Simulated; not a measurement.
Reactions of C$_{2}$H$_{6}$OSSn (`C[O][Sn][S]C`).

Calculated with an electronic-structure code (gas phase, PBE0-D4/def2-TZVP geometries, no zero-point term in ΔE). CCSD(T)/CBS adds triple-zeta CCSD(T) − MP2 to the extrapolated MP2 energy (def2 sets, frozen cores). This one scheme is used for every species, atoms too. Open shells (•) are unrestricted, without spin–orbit coupling. Spin–orbit coupling would lower the free atoms: a little for C, O, S; strongly for Sn. def2 core potentials past Kr. Bonds to Sn are less sure, by a few kJ/mol each and by 10 to 20 or more in all where they break to atoms, as the def2 sets lack core-valence functions. One conformer a species, not always the lowest.

**Question.** Order these by ΔE at CCSD(T)/CBS, lowest first. (Best estimate.)
A. `C[O][Sn][S]C` + H₂O → `C[O][Sn][OH]` + CH₃SH
B. `C[O][Sn][S]C` + CH₃SH → `C[S][Sn][S]C` + CH₃OH
C. `C[O][Sn][S]C` → 2 C• + 6 H• + O• + S• + Sn•
D. `C[O][Sn][S]C` + HCl → `C[O][Sn][Cl]` + CH₃SH
E. `C[O][Sn][S]C` + H–F → `C[S][Sn][F]` + CH₃OH

**Answer.** D (-0.60 eV), E (-0.50 eV), B (-0.31 eV), A (+0.18 eV), C (+40.63 eV).

Largest T1 diagnostic: 0.017, for `C[O][Sn][OH]`.

Wall-clock times of runs on species here: PBE0-D4/def2-TZVP vibrational analysis (9 runs), 0.8 s to 2.8 min each. They ran on 2 to 4 threads of various AMD EPYC and Intel Xeon processors (where recorded), plus one NVIDIA H100 GPU for one of the runs. Some shared hosts and GPUs; development build.
